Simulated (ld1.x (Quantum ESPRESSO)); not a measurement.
## Configuration tests for magnesium (Mg) (PAW)

* Element: magnesium (Mg)
* Generator: ld1.x (Quantum ESPRESSO) 7.5
* Type: PAW
* Functional: PBE
* Relativity: scalar-relativistic
* Frozen core: [He]
* Valence charge: 10
* Reference configuration: 2s2 2p6 3s0 3p0 (charge +2)
* Partial waves: 2s (bound): rcut 0.95, rcutus 1.10 bohr; 3s (bound, empty): rcut 0.95, rcutus 1.10 bohr; 2p (bound): rcut 1.00, rcutus 1.25 bohr; 3p (bound, empty): rcut 1.00, rcutus 1.25 bohr; 3d channel at 0.5 Ry: rcut 0.95, rcutus 1.25 bohr
* Local potential: all-electron potential smoothed inside 0.95 bohr (lloc = -1)
* Core correction: a·sin(br)/r model core, default radius (ld1.x builds one for every PAW set, though the input has nlcc=.false.)
* Augmentation charge: PSQ, inside the norm-conserving radii

Energies are relative to the spin-unpolarised reference configuration 2s2 2p6 3s0 3p0; without spin polarisation the order of configurations can differ from experiment.

Its overlap operator is not positive definite in a basis up to 400 Ry (lowest eigenvalue s -0.02), so the file is unfit for use: the generalised eigenproblem breaks down once the basis is large enough, and its test numbers describe a broken file.

```json
{"valence configuration": "2s2 2p6 3s2 3p0", "charge": "0", "ΔE all-electron (eV)": "-22.986", "error AE − PS (meV)": "0.0"}
{"valence configuration": "2s2 2p6 3s1 3p0", "charge": "+1", "ΔE all-electron (eV)": "-15.026", "error AE − PS (meV)": "+0.1"}
{"valence configuration": "2s2 2p6 3s1.5 3p0", "charge": "+0.5", "ΔE all-electron (eV)": "-19.842", "error AE − PS (meV)": "+0.1"}
{"valence configuration": "2s1 2p6 3s2 3p0", "charge": "+1", "ΔE all-electron (eV)": "68.485", "error AE − PS (meV)": "-29"}
{"valence configuration": "2s2 2p5 3s2 3p0", "charge": "+1", "ΔE all-electron (eV)": "35.556", "error AE − PS (meV)": "-38"}
{"valence configuration": "2s2 2p6 3s1 3p1", "charge": "0", "ΔE all-electron (eV)": "-19.495", "error AE − PS (meV)": "+0.2"}
{"valence configuration": "2s2 2p6 3s0 3p2", "charge": "0", "ΔE all-electron (eV)": "-15.803", "error AE − PS (meV)": "+0.3"}
```

The ghost test of this file was not conclusive.

Run time: the calculation behind this took 3 s of wall time on one thread (processor not recorded).
